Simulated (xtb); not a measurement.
xtb input (GFN2-xTB):

```bash
xtb mol.xyz --gfn 2 --ohess tight --chrg 0 --uhf 1
```
mol.xyz:
```
3

C     -0.28930022     0.33010974    -0.23310248
S      1.32777072     0.02733050     0.08559685
H     -1.10907817    -0.35608291     0.15658852
```

End of the output:

```
optimized geometry written to: xtbopt.xyz

           -------------------------------------------------
          | TOTAL ENERGY               -5.776423431876 Eh   |
          | TOTAL ENTHALPY             -5.760962320925 Eh   |
          | TOTAL FREE ENERGY          -5.787115338827 Eh   |
          | GRADIENT NORM               0.000032506580 Eh/α |
          | HOMO-LUMO GAP               0.701080210463 eV   |
           -------------------------------------------------

------------------------------------------------------------------------
------------------------------------------------------------------------
 total:
 SCF:
 ANC optimizer:
 analytical hessian:
```
